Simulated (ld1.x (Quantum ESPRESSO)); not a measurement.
Varying the PAW potential for Np (Z = 93)

Base potential:

```json
{"Element": "Np", "Generator": "ld1.x (Quantum ESPRESSO) 7.5", "Type": "PAW", "Functional": "BLYP", "Relativity": "fully relativistic", "Frozen core": "[Xe] 4f14 5d10", "Valence charge": "15", "Reference configuration": "5f4 6s2 6p6 6d1 7s0 7p0 (charge +2)", "Partial waves": "6s (bound): rcut 1.80, rcutus 2.00 bohr; 7s (bound, empty): rcut 1.80, rcutus 2.00 bohr; 6p (bound): rcut 2.50, rcutus 3.15 bohr; 7p (bound, empty): rcut 2.50, rcutus 3.15 bohr; 6d (bound): rcut 2.25, rcutus 2.45 bohr; 6d channel at -0.55 Ry: rcut 2.25, rcutus 2.45 bohr; 5f (bound): rcut 1.50, rcutus 2.05 bohr; 5f channel at -0.6 Ry: rcut 1.50, rcutus 2.05 bohr", "Local potential": "all-electron potential smoothed inside 2.90 bohr (lloc = -2)", "Core correction": "Bessel-smoothed model core inside 1.40 bohr", "Augmentation charge": "BESSEL, radius 1.50 bohr"}
```

Open shells are filled in proportion to 2j + 1 (rel_dist='average').

Cutoffs, loose and tight: the cutoffs (Ry, on a coarse ladder) from which the occupation-weighted sum of valence levels, in a spherical-Bessel basis at the reference potential, stays within 10 and 1 mRy of its value at 400 Ry. They do not see the model core or the augmentation charge, which bear on the density cutoff. Test errors are all-electron minus pseudo excitation energies from the reference, over the configurations 5f4 6s2 6p6 6d1 7s2 7p0; 5f4 6s2 6p6 6d1 7s1 7p0; 5f4 6s2 6p6 6d0 7s0 7p0; 5f4 6s2 6p5 6d1 7s2 7p0; 5f4 6s2 6p6 6d0 7s2 7p1; 5f4 6s2 6p6 6d1 7s1.5 7p0; 5f5 6s2 6p6 6d0 7s2 7p0. A dash means not determined; rows that change the core or the reference have their own tests. The largest error is taken over the tests solved by every variant that gives reliable tests at all: 5f4 6s2 6p6 6d0 7s0 7p0; 5f4 6s2 6p6 6d1 7s1 7p0; 5f4 6s2 6p6 6d1 7s2 7p0.

Cutoffs are not given where the Bessel-basis levels miss the radial ones by over 6 mRy, ghosts where they miss by over 20 mRy; a channel whose overlap is not positive is not tested.

```tsv
change	outcome	bound ghosts	largest test error (meV)
base	generated	not determined	+2.3
all radii but the core radius scaled by about 0.90 (s 1.80, p 2.82, d 2.20, f 1.84 bohr, rcut 1.62/2.24/2.02/1.34); local potential all-electron potential smoothed inside 2.60 bohr (lloc = -2); augmentation BESSEL, radius 1.34 bohr	generated	not determined	+5.2
all radii but the core radius scaled by about 1.12 (s 2.24, p 3.52, d 2.74, f 2.30 bohr, rcut 2.02/2.80/2.52/1.68); local potential all-electron potential smoothed inside 3.24 bohr (lloc = -2); augmentation BESSEL, radius 1.68 bohr	generated	not determined	+8.6
all radii but the core radius scaled by about 1.28 (s 2.56, p 4.02, d 3.14, f 2.62 bohr, rcut 2.30/3.20/2.88/1.92); local potential all-electron potential smoothed inside 3.70 bohr (lloc = -2); augmentation BESSEL, radius 1.92 bohr	generated	not determined	test run stopped at test 1 of 7 (negative rho)
all radii but the core radius scaled by about 1.39 (s 2.78, p 4.36, d 3.40, f 2.84 bohr, rcut 2.50/3.46/3.12/2.08); local potential all-electron potential smoothed inside 4.02 bohr (lloc = -2); augmentation BESSEL, radius 2.08 bohr	generated	not determined	test run stopped at test 1 of 7 (negative rho)
```

Q: What comes out with this change to the base: all radii but the core radius scaled by about 0.79 (s 1.58, p 2.50, d 1.94, f 1.62 bohr, rcut 1.44/1.98/1.78/1.20); local potential all-electron potential smoothed inside 2.30 bohr (lloc = -2); augmentation BESSEL, radius 1.20 bohr?

A: outcome: failed: new_paw_hamiltonian: negative rho. Cause: the spherical valence density built from the smooth waves and the augmentation charge turned negative at some radius.

Reading the sweep of the scale of all radii but the core radius (base = 1) (base included, trends over the rows without a ghost): The generation fails at 0.79.

Time and hardware: 6 timed runs behind this (1 unconverged or failed) lasted 0.8 to 13 s of wall time each (median 5.5 s), on one thread (processor not recorded).
